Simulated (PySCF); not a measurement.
Match the calculated data to a structure.

All candidates are C6H9F.

| technique | computed result |
| --- | --- |
| Rotational structure | rotational constants A, B, C: 3.691, 2.874, 1.926 GHz [PBE0-D3(BJ)/def2-SVP] |
| 13C NMR | chemical shifts (computed TMS as zero) by class: 138.1 (1 C), 137.1 (1 C), 99.3 (1 C), 41.5 (1 C), 38.2 (1 C), 16.8 (1 C) ppm [GIAO B97-2/pcSseg-1] |
| Couplings | largest of the computed one-bond spin–spin couplings (means over like bonds): 19F–13C -239.9, 13C–1H +176.1, 13C–1H +172.4, 13C–1H +157.7, 13C–1H +139.2, 13C–1H +138.8, 13C–1H +134.8, 13C–1H +134.4 (×3) Hz [B3LYP/pcJ-1, spin–dipole term left out for some pairs] |
| UV, first state | lowest singlet excitation: 6.94 eV (179 nm, f = 0.205) [TDDFT wB97X-D/def2-SVPD] |
| Polarisability | 68.5 au [wB97X-D/def2-SVPD] |
| NMR, other nuclei | isotropic shieldings of nuclei other than C and H, by class: 397 (1 F) ppm [GIAO B97-2/pcSseg-1] |
| Triplet | lowest triplet excitation (Tamm–Dancoff): 4.37 eV [TDA wB97X-D/def2-SVPD] |
| Dipole | 2.06 D [wB97X-D/def2-SVPD] |
| 1H NMR | chemical shifts (computed TMS as zero) by class: 5.97 (1 H), 5.92 (1 H), 5.57 (1 H), 2.48 (1 H), 2.37 (1 H), 1.93 (1 H), 0.98 (3 H) ppm [GIAO B97-2/pcSseg-1] |
| Valence photoelectron | vertical ionisation energy: 9.51 eV [ΔSCF wB97X-D/def2-SVPD] |

Electronic properties: PySCF, gas phase, density fitting. Levels stand in brackets. One conformer (not necessarily the lowest) at the PBE0-D3(BJ)/def2-SVP geometry, without solvent, vibrations or thermal averaging. NMR classes are plain means over equivalent atoms (diastereotopic ones count apart unless rotation or inversion swaps them), as if these changed places fast.

Question: Which candidate is it?
A. `C=C/C(=C/C)CF`
B. `C[C@@H]1CC=C[C@@H]1F`
C. `CC[C@H](F)C1=CC1`

Answer: B. It is `C[C@@H]1CC=C[C@@H]1F`. Numbering: `[CH3:1][C@@H:2]1[CH2:3][CH:4]=[CH:5][C@@H:6]1[F:7]`. Its formula, C6H9F, gives 2 degrees of unsaturation: 1 ring and 1 π bond in the structure found. 6 carbons fall into 6 classes; from least to most shielded: alkene CH carbon [C4] (138.1 ppm), alkene CH carbon [C5] (137.1 ppm), sp3 C–F carbon [C6] (99.3 ppm), allylic carbon [C3] (41.5 ppm), sp3 CH carbon [C2] (38.2 ppm), methyl carbon [C1] (16.8 ppm). Hydrogen classes from least to most shielded: 1 H on an alkene CH carbon, C5 (5.97 ppm), 1 H on an alkene CH carbon, C4 (5.92 ppm), 1 H on an sp3 C–F carbon, C6 (5.57 ppm), 1 H on an allylic carbon, C3 (2.48 ppm), 1 H on an sp3 CH carbon, C2 (2.37 ppm), 1 H on an allylic carbon, C3 (1.93 ppm), 3 H on a methyl carbon, C1 (0.98 ppm, a mean of values up to 0.7 ppm apart in this geometry). The other shieldings belong to: 397 ppm, alkyl fluorine [F7]. The couplings run between: -239.9 Hz, alkyl fluorine [F7] and sp3 C–F carbon [C6]; +176.1 Hz, alkene CH carbon [C5] and its hydrogen; +172.4 Hz, alkene CH carbon [C4] and its hydrogen; +157.7 Hz, sp3 C–F carbon [C6] and its hydrogen; +139.2 Hz, allylic carbon [C3] and its hydrogen; +138.8 Hz, sp3 CH carbon [C2] and its hydrogen; +134.8 Hz, allylic carbon [C3] and its hydrogen; +134.4 Hz, methyl carbon [C1] and its hydrogen (with 2 like pairs). The first electron is taken from the HOMO, whose largest Löwdin shares are 0.32 on an alkene CH carbon, 0.30 on an alkene CH carbon, 0.09 on the allylic carbon and 0.07 on the sp3 C–F carbon. The optimised geometry has point group C1 and is an asymmetric top.

The others, at the same levels:
- `CC[C@H](F)C1=CC1` fails: its computed 13C shifts are 124.7 (1 C), 106.6 (1 C), 93.0 (1 C), 32.5 (1 C), 12.9 (1 C), 12.3 (1 C) ppm, 1H shifts are 6.99 (1 H), 5.24 (1 H), 1.95 (1 H), 1.71 (1 H), 1.42 (1 H), 1.39 (1 H), 1.18 (3 H) ppm and lowest singlet excitation is 6.41 eV (193 nm, f = 0.142) (against 6.94 eV).
- `C=C/C(=C/C)CF` fails: its computed 13C shifts are 143.3 (1 C), 139.1 (1 C), 137.0 (1 C), 119.4 (1 C), 76.2 (1 C), 16.8 (1 C) ppm, 1H shifts are 6.22 (1 H), 5.71 (1 H), 5.67 (1 H), 5.35 (1 H), 5.11 (2 H), 1.95 (3 H) ppm and lowest singlet excitation is 5.76 eV (215 nm, f = 0.718) (against 6.94 eV).

Each candidate is one conformer, not necessarily the lowest. Dipoles, sizes and rotational constants follow the conformer. The torsions of the flexible species, by atom-mapped SMILES:
- `[CH3:1][CH2:2][C@H:3]([F:4])[C:5]1=[CH:6][CH2:7]1`: C1–C2–C3–F4 -170°, C2–C3–C5–C6 121°
- `[CH2:1]=[CH:2]/[C:3](=[CH:4]/[CH3:5])[CH2:6][F:7]`: C1–C2–C3–C4 177°, C2–C3–C6–F7 61°

The conformers of `C[C@@H]1CC=C[C@@H]1F` aren't listed.

One-bond C–F couplings are unscaled; at this level they come out some 30 % too large in size.

Wall times with 16 atoms in the input: B97-2/pcSseg-1 NMR shielding (3 runs), 15 to 27 s each; PBE0-D3(BJ)/def2-SVP geometry optimisation, 43 s; B3LYP/pcJ-1 indirect spin-spin coupling, 59 s; TDDFT wB97X-D/def2-SVPD (3 runs), 59 s to 1.8 min each. They ran on one thread of Arm Neoverse V2 (where recorded). The times give a sense of scale, and aren't a controlled comparison. Some hosts were shared with other jobs.
